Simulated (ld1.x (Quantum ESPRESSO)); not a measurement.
## Mo: RRKJ pseudisation with LDA (PZ), fully relativistic reference atom.

- Element: Mo
- Generator: ld1.x (Quantum ESPRESSO) 7.5
- Type: norm-conserving RRKJ (Kleinman–Bylander form)
- Functional: LDA (PZ)
- Relativity: fully relativistic
- Frozen core: [Kr]
- Valence charge: 6
- Reference configuration: 4d5 5s0 5p0 (charge +1)
- Partial waves: 5s (bound, empty): rc 2.50 bohr; 4d (bound): rc 2.30 bohr; 5p (bound, empty): rc 3.70 bohr
- Local potential: the p channel
- Core correction: none

Open shells are filled in proportion to 2j + 1 (rel_dist='average').

All-electron outer shells of the reference configuration (LDA (PZ), scalar-relativistic, ld1.x):

```tsv
shell	level (eV)	outermost node (bohr)	outermost maximum (bohr)
4p	-45.46	0.52	1.06
4d	-10.66	0.53	1.38
5s	-10.15	1.34	2.79
5p	-6.07	1.53	3.49
```

Task: Is a potential produced?

Result: No. ld1.x (Quantum ESPRESSO) 7.5 stopped with "compute_chi: n is too large": the Bessel-function wave could not be built (negative determinant in compute_phi), and the routine for χ then failed on it.

The run behind this lasted 0.1 s of wall time on one thread (processor not recorded).
